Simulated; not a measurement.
Task: Name a neutral molecule of Al, C, F, Si and H with HOMO–LUMO gap (B3LYP/def2-TZVPP) between 4.25 and 4.55 eV and HOMO energy (ωB97M-V/def2-TZVPP) between -8.40 and -8.10 eV (PBE0-D4/def2-TZVP geometry).

Result: `[F][Al]1[CH2][SiH2]1` (4.54 eV, -8.36 eV). Other molecules can fit too; these were computed, each in one conformer that needn't be the lowest.

B3LYP here is the variant with VWN-RPA as its local correlation; programs differ in this.

Wall time of a run on this molecule: PBE0-D4/def2-TZVP vibrational analysis, 54 s. It ran on 2 threads of Intel Xeon 6975P-C. Shared host; development build.
